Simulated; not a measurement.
The numbers below are computed, except where a source is named.
Ac82+, 7 electrons, occupied as [He] 2s2 2p3 (the NIST ground configuration). Code: a radial shooting solver on a logarithmic mesh with Libxc functionals. Model: Dirac Kohn-Sham, PBEsol, spin-unpolarised, spherical densities, finite nucleus; open shells fill j = l - 1/2 first; Fermi nuclear charge, rms radius 5.6697 fm.

Radial electron density D(r) = 4 pi r^2 rho(r):

| r (bohr) | D(r) (e/bohr) |
|---|---|
| 0.0005648 | 8.300 |
| 0.0006217 | 9.531 |
| 0.0006788 | 10.81 |
| 0.0007472 | 12.38 |
| 0.0008225 | 14.16 |
| 0.0008982 | 15.99 |
| 0.0009887 | 18.23 |
| 0.001088 | 20.75 |
| 0.001188 | 23.32 |
| 0.001308 | 26.44 |
| 0.00144 | 29.90 |
| 0.001572 | 33.41 |
| 0.001731 | 37.60 |
| 0.001905 | 42.19 |
| 0.002081 | 46.77 |
| 0.00229 | 52.15 |
| 0.002521 | 57.92 |
| 0.002753 | 63.54 |
| 0.00303 | 69.99 |
| 0.003336 | 76.70 |
| 0.003642 | 83.02 |
| 0.004009 | 89.99 |
| 0.004413 | 96.90 |
| 0.004819 | 103.0 |
| 0.005305 | 109.4 |
| 0.005839 | 115.1 |
| 0.006377 | 119.6 |
| 0.007019 | 123.6 |
| 0.007726 | 126.3 |
| 0.008437 | 127.6 |
| 0.009287 | 127.4 |
| 0.01022 | 125.7 |
| 0.01116 | 122.7 |
| 0.01229 | 118.0 |
| 0.01353 | 112.2 |
| 0.01477 | 106.1 |
| 0.01626 | 99.16 |
| 0.0179 | 92.49 |
| 0.01954 | 87.10 |
| 0.02151 | 82.52 |
| 0.02368 | 79.69 |
| 0.02586 | 78.79 |
| 0.02846 | 79.56 |
| 0.03133 | 81.73 |
| 0.03421 | 84.35 |
| 0.03766 | 87.00 |
| 0.04146 | 88.44 |
| 0.04527 | 87.90 |
| 0.04983 | 84.63 |
| 0.05485 | 78.36 |
| 0.0599 | 70.17 |
| 0.06593 | 59.26 |
| 0.07258 | 47.32 |
| 0.07925 | 36.48 |
| 0.08724 | 25.75 |
| 0.09603 | 16.90 |
| 0.1049 | 10.71 |
| 0.1154 | 5.988 |
| 0.1271 | 3.046 |
| 0.1387 | 1.497 |
| 0.1527 | 0.6185 |
| 0.1681 | 0.2259 |
| 0.1836 | 0.07973 |
| 0.2021 | 0.02223 |

D(r) has 2 maxima, at r = 0.00878, 0.0425 bohr, and minima at 0.0261 bohr, inside which lie 2.43 electrons.

Run time: the run behind this took 0.02 s (wall time) on one thread (processor not recorded).
